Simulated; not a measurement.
Ionisation ladder of lead, from Pb66+ to Pb81+. Each ion is in the ground configuration listed by NIST, and IE = E(next ion) - E(this ion), with E = 0 for the bare nucleus. Method: Dirac Kohn-Sham, PBE, spin-unpolarised, spherical densities, point nucleus; open shells are shared between the two j in proportion to 2j + 1; computed with a radial shooting solver on a logarithmic mesh with Libxc functionals.

species  configuration  E (hartree)  IE, Delta-SCF (eV)  IE, NIST (eV)    kind  error (eV)
Pb66+     [Ne] 3s2 3p4  -15804.4503              7859.7           7650  theory      +209.7
Pb67+     [Ne] 3s2 3p3  -15515.6124              8004.3           7790  theory      +214.3
Pb68+     [Ne] 3s2 3p2  -15221.4596              8149.0           8520  theory      -371.0
Pb69+     [Ne] 3s2 3p1  -14921.9896              8293.4           8680  theory      -386.6
Pb70+         [Ne] 3s2  -14617.2116              9035.3           9000  theory       +35.3
Pb71+         [Ne] 3s1  -14285.1695              9176.1           9150  theory       +26.1
Pb72+             [Ne]  -13947.9537               20403          19590  theory      +812.6
Pb73+     [He] 2s2 2p5  -13198.1738               20798          19970  theory      +827.8
Pb74+     [He] 2s2 2p4  -12433.8699               21195          20380  theory      +814.8
Pb75+     [He] 2s2 2p3  -11654.9759               21593          20750  theory      +843.1
Pb76+     [He] 2s2 2p2  -10861.4432               21992          23460  theory     -1467.9
Pb77+     [He] 2s2 2p1  -10053.2494               22391          23940  theory     -1549.4
Pb78+         [He] 2s2   -9230.4111               24652          24550  theory      +101.9
Pb79+         [He] 2s1   -8324.4690               24991        24938.2  theory       +53.3
Pb80+             [He]   -7406.0490              100085        99491.8  theory      +593.1
Pb81+              1s1   -3727.9957              101444       101336.7  theory      +107.2

Reference values: NIST Atomic Spectra Database (exp. = measured, semi-emp. = semi-empirical, theory = theoretical value adopted there). The ionisation energy per charge of the ion left behind rises most, in proportion, at Pb80+ ([He]), from 312.39 to 1235.6 eV. Spin polarisation and multiplet splitting are left out, so open shells lie too high by an amount that depends on their filling. Sharing an open shell by 2j + 1 raises it above the true ground level by a part of the spin-orbit splitting, which enters the differences from NIST. Nuclear size, the Breit interaction and QED, all absent here, shift the 1s and 2s values of heavy ions.

Beside tabulated values, note that spin-unpolarised runs miss the spin-polarisation part of the exchange energy of open shells.

Cost: 16 timed runs behind this took 0.02 to 0.06 s of wall time each (median 0.04 s), on one thread (processor not recorded).
